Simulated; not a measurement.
Molecular dynamics of H4CSO2

The input (input.yaml):

```yaml
accuracy: low
crystal:
  lattice:
    - [6.658434, 0.0, 0.0]
    - [0.0, 6.658434, 0.0]
    - [0.0, 0.0, 6.658434]
  atoms:
    - { symbol: S, position: [0.56806291, 0.90586262, 0.55965] }
    - { symbol: H, position: [0.44339479, 0.79051402, 0.68302868] }
    - { symbol: H, position: [0.68976038, 0.90273224, 0.73726233] }
    - { symbol: S, position: [0.24213185, 0.75230049, 0.8952805] }
    - { symbol: H, position: [0.32503221, 0.92208073, 0.96981473] }
    - { symbol: H, position: [0.13655774, 0.85040173, 0.7464405] }
    - { symbol: S, position: [0.32406617, 0.49884052, 0.38644987] }
    - { symbol: H, position: [0.13232524, 0.58985455, 0.36043094] }
    - { symbol: H, position: [0.26504429, 0.35865188, 0.24055145] }
    - { symbol: O, position: [0.07005392, 0.15424354, 0.58833275] }
    - { symbol: C, position: [0.07989407, 0.09177289, 0.40612871] }
    - { symbol: O, position: [-0.03914426, 0.10810315, 0.27215287] }
    - { symbol: H, position: [-0.06187555, 0.23097506, 0.62912081] }
    - { symbol: H, position: [0.20824016, -0.0156966, 0.39707595] }
    - { symbol: O, position: [0.65805317, 0.76117303, 0.15560827] }
    - { symbol: C, position: [0.84762287, 0.72810845, 0.1835903] }
    - { symbol: O, position: [0.90722749, 0.62475379, 0.31805293] }
    - { symbol: H, position: [0.57202893, 0.68295935, 0.2591479] }
    - { symbol: H, position: [0.94719963, 0.81379366, 0.08661204] }
    - { symbol: O, position: [0.52303524, 0.22151741, 0.99892878] }
    - { symbol: C, position: [0.5851399, 0.28776436, 0.8152576] }
    - { symbol: O, position: [0.76411863, 0.31808007, 0.79207646] }
    - { symbol: H, position: [0.65399589, 0.2063686, 1.07137258] }
    - { symbol: H, position: [0.44321912, 0.33089428, 0.70265954] }
basis:
  ecutwfc: 420.0
kpoints:
  mp_grid: { grid: [1, 1, 1] }
hamiltonian:
  xc: pbesol
scf:
  occupations: { method: fermi_dirac, width: 0.02 }
  lower_state_search: "off"
md:
  timestep: 0.5
  n_steps: 310
  ensemble: npt_langevin
  temperature: 400.0
  initial_velocities: maxwell_boltzmann
  seed: 64390
  friction: 0.05
  pressure: 10.0
  fix_cell: [shape]
```

Launched with:

```bash
$ dft run input.yaml --threads 1 --pin off --max-ram 3072MiB --backend cpu --events-out ev --progress --plain --runs-dir out
```

It goes on from the last frame of an earlier run, with new velocities.

Output, in part (step lines):

```
md step     0: t =     0.00 fs  T =   383.3 K  F+E_penalty+E_count = -6945.15374094 eV  E_kin = 1.189192 eV  conserved = -6925.73566611 eV  P_inst = 1.6917 GPa  V = 295.2000 Å³  selection 1  (10 SCF iters)
md step     1: t =     0.50 fs  T =   358.0 K  F+E_penalty+E_count = -6945.15509641 eV  E_kin = 1.110469 eV  conserved = -6925.73516542 eV  P_inst = 1.6403 GPa  V = 295.1815 Å³  selection 1  (8 SCF iters)
md step     2: t =     1.00 fs  T =   346.4 K  F+E_penalty+E_count = -6945.15055530 eV  E_kin = 1.074731 eV  conserved = -6925.73542865 eV  P_inst = 1.6957 GPa  V = 295.1101 Å³  selection 1  (8 SCF iters)
md step     3: t =     1.50 fs  T =   358.7 K  F+E_penalty+E_count = -6945.14164729 eV  E_kin = 1.112915 eV  conserved = -6925.73596005 eV  P_inst = 1.8198 GPa  V = 294.9678 Å³  selection 1  (8 SCF iters)
md step     4: t =     2.00 fs  T =   331.2 K  F+E_penalty+E_count = -6945.13016300 eV  E_kin = 1.027492 eV  conserved = -6925.73555305 eV  P_inst = 1.9768 GPa  V = 294.7748 Å³  selection 1  (8 SCF iters)
md step     5: t =     2.50 fs  T =   330.4 K  F+E_penalty+E_count = -6945.11212140 eV  E_kin = 1.024893 eV  conserved = -6925.73595449 eV  P_inst = 2.2756 GPa  V = 294.5443 Å³  selection 1  (6 SCF iters)
md step     6: t =     3.00 fs  T =   347.5 K  F+E_penalty+E_count = -6945.07390697 eV  E_kin = 1.078147 eV  conserved = -6925.73671399 eV  P_inst = 2.6571 GPa  V = 294.2646 Å³  selection 1  (7 SCF iters)
md step     7: t =     3.50 fs  T =   317.8 K  F+E_penalty+E_count = -6945.01878951 eV  E_kin = 0.985964 eV  conserved = -6925.73603641 eV  P_inst = 3.0482 GPa  V = 293.9546 Å³  selection 1  (6 SCF iters)
[... lines left out ...]
```

The steps, from the saved trajectory:

```tsv
time (fs)	T (K)	potential energy less start (eV)	conserved less start (meV/atom)	P (GPa)	volume (Å³)
0.0	383	0.000	0.00	1.7	295.2
5.0	342	0.306	-0.03	4.4	292.8
10.0	453	0.269	-0.03	1.4	288.3
15.0	419	0.400	-0.03	2.6	281.7
20.0	514	0.494	-0.24	5.2	274.2
25.0	357	0.966	0.05	5.1	267.0
30.0	357	0.882	0.12	6.0	259.6
35.0	432	1.151	0.01	5.1	251.2
40.0	459	1.040	-0.09	6.1	243.6
45.0	538	1.317	-0.02	7.2	236.8
50.0	452	1.550	0.04	7.1	230.7
55.0	426	1.620	0.00	9.2	225.6
60.0	334	2.087	0.06	10.0	220.8
65.0	455	1.981	0.05	9.2	216.2
70.0	496	2.199	0.07	10.4	212.7
75.0	488	2.171	-0.04	12.8	210.6
80.0	448	2.274	0.01	9.7	209.6
85.0	506	2.129	-0.14	9.8	208.9
90.0	469	2.102	-0.09	12.7	208.2
95.0	517	2.046	-0.02	9.6	207.5
100.0	456	2.287	0.07	8.3	207.3
105.0	600	1.862	0.02	9.6	207.8
110.0	410	1.694	0.09	11.3	208.4
115.0	362	1.747	0.09	8.9	210.1
120.0	454	1.587	0.05	8.8	211.6
125.0	491	1.535	0.11	7.6	212.3
130.0	493	1.605	0.08	9.0	213.0
135.0	427	1.406	0.07	7.3	215.0
140.0	438	1.520	0.09	7.4	216.7
145.0	396	1.427	0.05	8.8	216.4
150.0	496	1.197	0.00	8.8	215.7
155.0	524	1.305	0.03	8.8	213.8
```

All steps were run. The conserved energy stayed within 0.31 meV per atom of its start (net change 0.03 meV per atom), so the integration is sound. The mean temperature of the second half is 16 % above the set value. A run of 0.15 ps of so small a system gives no equilibrium averages. Limits of this set-up: coarse k mesh, low accuracy level. The cell's volume went from 295 to 214 Å³.

Mean squared displacements from the first frame to the last, about the centre of mass, the cell's change included: S 0.17 Å², H 0.47 Å², O 0.30 Å², C 0.24 Å².

Last frame:

```xyz
24
Lattice="5.9795 0.0000 0.0000 0.0000 5.9795 0.0000 0.0000 0.0000 5.9795" Properties=species:S:1:pos:R:3
S 3.685 5.817 3.131
H 2.474 5.654 3.924
H 4.290 5.011 4.094
S 1.370 4.277 5.138
H 1.818 5.372 5.812
H 0.393 5.002 4.548
S 2.157 2.815 2.434
H 0.386 3.481 2.091
H 2.002 1.691 1.793
O 0.594 0.899 3.674
C 0.396 0.428 2.515
O -0.253 0.902 1.591
H -0.095 1.675 3.933
H 0.845 -0.680 2.400
O 3.895 4.264 0.386
C 4.956 4.365 1.032
O 5.377 3.492 1.869
H 2.940 3.368 1.357
H 5.666 5.144 0.820
O 3.585 1.424 6.009
C 4.032 2.007 4.907
O 5.231 2.265 4.859
H 4.313 1.301 6.624
H 3.213 2.164 4.126
```

The run took 11 min on 1 CPU thread of a shared host.
